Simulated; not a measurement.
Results of a calculation; reference values are marked as such.
Species: Ca4+. Configuration: [Ne] 3p4 4s2 (not the ground configuration).

Code: a radial shooting solver on a logarithmic mesh with Libxc functionals. Model: scalar-relativistic Kohn-Sham, PBE, spin-polarised, spherical densities, finite nucleus; open shells are filled with parallel spins first; Fermi nuclear charge, rms radius 3.4776 fm.

Energy parts (Ry):
| part | energy |
|---|---|
| total | -1340.70456 |
| kinetic | 1350.14204 |
| electron-nucleus | -3101.02855 |
| Hartree | 477.25758 |
| exchange-correlation | -67.07563 |

Orbitals (lengths in bohr, moments of r in powers of bohr; r(90%) holds 90 % of the orbital's charge):
orbital,occ.,eigenvalue (Ry),r(90%),<1/r>,<r>,<r^4>
1s up,1,-296.6181,0.137,19.74,0.07684,0.0001625
1s down,1,-296.5627,0.137,19.74,0.07682,0.0001624
2s up,1,-36.46507,0.565,4.061,0.3630,0.04304
2s down,1,-36.41396,0.564,4.061,0.3628,0.04275
2p up,3,-30.65962,0.537,3.966,0.3261,0.03578
2p down,3,-30.58793,0.537,3.965,0.3259,0.03553
3p up,3,-6.91449,1.64,1.249,1.095,3.058
3p down,1,-6.60383,1.67,1.240,1.106,3.259
4s up,1,-2.99931,3.40,0.5735,2.390,57.89
4s down,1,-2.96251,3.44,0.5657,2.421,60.62

The highest occupied level is 4s down at -40.307 eV. The spin density at the nucleus is -0.2868 e/bohr^3 (1s -0.6718, 2s 0.1592, 4s 0.2258). Summed over all electrons, <r^2> = 19.66 bohr^2, which gives a Langevin (diamagnetic) susceptibility term of -15.6 x 10^-6 cm^3/mol. The density falls to 0.001 e/bohr^3 at r = 3.83 bohr. The electron density at the nucleus is 6151 e/bohr^3 (large components only). Spin moment in Bohr magnetons: 2.

Timing: the run behind this took 0.16 s (wall time) on one thread (processor not recorded).
